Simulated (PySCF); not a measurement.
B(Cl)(OH)2(NH3) (BClH₅NO₂), SMILES N.OB(O)Cl (of its parts, which are bonded in the computed structure), neutral, multiplicity 1.

Geometry: PBE0-D3(BJ)/def2-SVP. Other conformers were not sampled.

Two levels are set side by side: TDDFT-PBE/def2-SVPD (PySCF) and TDDFT-M06-2X/def2-SVPD (PySCF). Vertical, same geometry. The lowest singlet is HOMO→LUMO 100 % with PBE and HOMO→LUMO 92 % with the other functional; states are paired by order. Differences are taken from unrounded values.

```csv
quantity,TDDFT-M06-2X,TDDFT-PBE,TDDFT-PBE minus TDDFT-M06-2X
lowest singlet excitation (eV),6.99,5.29,-1.70
lowest triplet excitation (TDA) (eV),6.94,5.24,-1.70
first bright state (f over 0.05) (eV),7.55,5.90,-1.65
its oscillator strength,0.09,0.06,-0.03
```

Functionals without exact exchange tend to place singlet excitations lower, as here. Differences between two approximate levels are no errors against the true value.

Rough cost on one machine, each run with all the roots and properties that it gave: TDDFT-M06-2X against TDDFT-PBE about 20 times.
